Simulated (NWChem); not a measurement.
```tsv
	SMILES	formula	geometry optimised at
A	C#C/C=C/C#C	C6H4	PBE-D3(BJ)/def2-SVP
B	[SiH2]1C[SiH2]N1	CH7NSi2	PBE-D3(BJ)/def2-SVP
C	[TiH3][Br]	TiH3Br	PBE0/def2-SVP
D	[F][Ti]([OH])([OH])[F]	TiH2O2F2	PBE-D3(BJ)/def2-SVP
```

**Question.** Rank by dipole moment, lowest first, as NWChem gives it at M05-2X/def2-SVP. Flexible species stand in one conformer each, which need not be the lowest.

**Answer.** A (0.00 D), B (0.34 D), C (0.89 D), D (3.47 D)
